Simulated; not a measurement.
A set of 12 reactions (ligand exchange), with CCSD(T)/CBS values in kJ/mol:

```json
{"reaction": "`F[SiH](Cl)Cl` + `C=C[SiH2]S` → `C=C[SiH2]S[SiH](Cl)Cl` + H–F", "ΔE": "68.6"}
{"reaction": "`C[CH2][In]([Cl])[Cl]` + `CNC` → `C[N](C)[In]([Cl])[Cl]` + `CC`", "ΔE": "-23.7"}
{"reaction": "`C=CC[SiH](OC)OC` + HI → `CO[SiH](I)OC` + `C=CC`", "ΔE": "-100.3"}
{"reaction": "`CO[SiH2]N[SiH2]F` + `[OH][GeH3]` → `CO[SiH2][O][GeH3]` + `N[SiH2]F`", "ΔE": "-54.2"}
{"reaction": "`C[Si](C)(C)C[Si](C)(F)F` + NH₃ → `C[Si](C)(C)N` + `C[Si](C)(F)F`", "ΔE": "-40.2"}
{"reaction": "`[Cl][GeH2][Cl]` + CH₃OH → `C[O][GeH2][Cl]` + HCl", "ΔE": "42.7"}
{"reaction": "`CB(O)CO` + CH₃NH₂ → `CNB(C)O` + CH₃OH", "ΔE": "-114.4"}
{"reaction": "`C#C[O][AlH][CH3]` + `[SiH3]S` → `[CH3][AlH][S][SiH3]` + `C#CO`", "ΔE": "31.9"}
{"reaction": "`BCBN` + H₂S → `NBS` + `BC`", "ΔE": "-50.3"}
{"reaction": "`[I][GeH2][I]` + CH₃OH → `C[O][GeH2][I]` + HI", "ΔE": "60.2"}
{"reaction": "`B[Si](O)(F)F` + `CC[SeH]` → `B[Se]CC` + `O[SiH](F)F`", "ΔE": "-132.0"}
{"reaction": "`[SiH3]CC(Cl)Cl` + `C=CN[SiH2]Cl` → `C=CN([SiH3])[SiH2]Cl` + `CC(Cl)Cl`", "ΔE": "-48.6"}
```

Computed with an electronic-structure code on PBE0-D4/def2-TZVP structures; ΔE is electronic, products minus reactants. CCSD(T)/CBS adds triple-zeta CCSD(T) − MP2 to the extrapolated MP2 energy (def2 sets, frozen cores). This one scheme is used for every species. DFT in def2-TZVPP. B3LYP here is the variant with VWN-RPA as its local correlation; programs differ in this. def2 core potentials past Kr. For Ge, I, In, Se outer-core shells are correlated without core-valence functions, which leaves a few kJ/mol of doubt a bond. Scalar relativity is left out up to krypton. One conformer a species, not always the lowest.

**Question.** Give the mean, mean absolute and largest difference (level minus CCSD(T)/CBS, kJ/mol) for: PBE-D4, B3LYP-D4, ωB97M-V, B2PLYP, PBE, PBE0, B3LYP, HF/def2-TZVPP, MP2/def2-TZVPP, SCS-MP2/def2-TZVPP, CCSD(T)/def2-TZVPP, HF/def2-QZVPP, MP2/def2-QZVPP, HF/CBS(def2). (Estimate.)

**Answer.** Computed: 
| level | mean | mean absolute | largest |
| --- | --- | --- | --- |
| PBE-D4 | 2.9 | 5.8 | 11.4 |
| B3LYP-D4 | 2.0 | 3.2 | 6.9 |
| ωB97M-V | 2.5 | 3.1 | 6.5 |
| B2PLYP | 1.7 | 5.3 | 18.6 |
| PBE | 4.5 | 5.9 | 16.3 |
| PBE0 | 3.9 | 5.9 | 12.0 |
| B3LYP | 4.6 | 8.7 | 29.4 |
| HF/def2-TZVPP | 3.1 | 12.0 | 43.2 |
| MP2/def2-TZVPP | -2.1 | 2.4 | -9.2 |
| SCS-MP2/def2-TZVPP | -0.8 | 3.4 | -7.5 |
| CCSD(T)/def2-TZVPP | 0.6 | 2.9 | -10.0 |
| HF/def2-QZVPP | 3.3 | 12.4 | 46.0 |
| MP2/def2-QZVPP | -2.4 | 3.0 | -9.4 |
| HF/CBS(def2) | 3.3 | 12.4 | 46.4 |

The largest T1 diagnostic in the set is 0.014, for `C[N](C)[In]([Cl])[Cl]` (customary mark 0.02).

CCSD(T)/CBS is a level of theory with its own doubt, and the functionals carry their triple-zeta basis error, so these figures describe this set and don't rank the functionals.

Wall-clock times of runs on species here (2 to 23 atoms): PBE-D4/def2-TZVPP single point (45 runs), 0.2 to 9.6 s each on 2 to 8 threads, plus one NVIDIA H100 GPU for 8 of the runs; B97M-V/def2-TZVPP single point (35 runs), 0.45 to 36 s each on 2 to 8 threads, plus one NVIDIA H100 GPU for 3 of the runs; MP2/def2-QZVPP single point (35 runs), 3.9 to 59 s each on 2 to 8 threads, plus one NVIDIA H100 GPU for 9 of the runs; PBE0-D4/def2-TZVP vibrational analysis (33 runs), 1.2 s to 6.6 min each on 2 to 8 threads, plus one NVIDIA H100 GPU for 2 of the runs. They ran on various AMD EPYC, Arm Neoverse and Intel Xeon processors (where recorded). Some hosts and some GPUs were shared with other jobs. The program was a development build.
